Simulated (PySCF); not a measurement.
**NMR parameters of Cu(IH)I**

Cu(IH)I, C3H4CuIN2, point group Cs.

Geometry (Å), atoms numbered from 1 in this order:
```xyz
11

Cu    0.021   -0.038   -2.515
C     0.020   -0.021   -0.617
N    -0.807    0.653    0.214
C    -0.522    0.435    1.543
C     0.535   -0.420    1.561
N     0.836   -0.673    0.241
H    -1.545    1.253   -0.131
H    -1.081    0.890    2.355
H     1.083   -0.857    2.391
H     1.580   -1.279   -0.079
I    -0.021   -0.028   -4.932
```

GIAO calculations in PySCF 2.14.0 with density-fitted response routines on the PBE0-D3(BJ)/def2-SVP structure: isolated species, scalar relativity only through the core potential, equivalent atoms averaged; basis pcSseg-1 (pcSseg-2 on Cu, def2-TZVP on I).

(1) Give the isotropic shieldings (ppm) with B3LYP, PBE, PBE0.

(2) And the chemical shifts, against references computed in the same way?

(3) Which part of the shielding of Cu1 depends on the functional?

Answers

(1) 
| atoms | environment | B3LYP | PBE | PBE0 |
| --- | --- | --- | --- | --- |
| Cu1 | Cu bonded to C, I | 1022 | 812 | 1072 |
| N3/N6 | nitrogen bonded to 2 C, H | 58.3 | 63.1 | 63.5 |
| C2 | carbon bonded to Cu, 2 N | -0.4 | 14.2 | 6.6 |
| C4/C5 | carbon bonded to C, N, H | 58.5 | 63.0 | 63.8 |
| H7/H10 | hydrogen on a nitrogen bonded to 2 C | 22.86 | 22.85 | 22.62 |
| H8/H9 | hydrogen on a carbon bonded to C, N | 24.49 | 24.43 | 24.26 |
| HOMO–LUMO gap (eV) | – | 4.65 | 3.12 | 5.09 |

(2) 
```tsv
atoms	nucleus, reference	B3LYP	PBE	PBE0
N3/N6	15N, NH3	205.2	201.9	202.2
C2	13C, TMS	179.6	165.8	177.8
C4/C5	13C, TMS	120.8	117.0	120.6
H7/H10	1H, TMS	8.52	8.35	8.64
H8/H9	1H, TMS	6.89	6.77	7.01
```

(3) Diamagnetic: B3LYP 2404, PBE 2403, PBE0 2405 ppm; paramagnetic: B3LYP -1382, PBE -1591, PBE0 -1333 ppm. The diamagnetic part, set mainly by inner electrons, hardly moves; the paramagnetic part goes with low-lying magnetically allowed excitations and carries the spread.

I is described by an effective core potential, so it has no shielding of its own here; spin–orbit effects on the atoms bonded to it, which can be large, are absent, and the values of these neighbours are rough. Experimental scales use liquid or dissolved standards, which lie at an offset from isolated NH3 (liquid NH3: subtract about 20 ppm). Unscaled 15N shifts of sp2 nitrogen come out 20 to 40 ppm too high even then.

Timing: 3 timed runs behind this (inputs of 11 atoms) took 45 to 71 s of wall time each, on one thread of Arm Neoverse V1. The hosts were shared, so the times are rough.
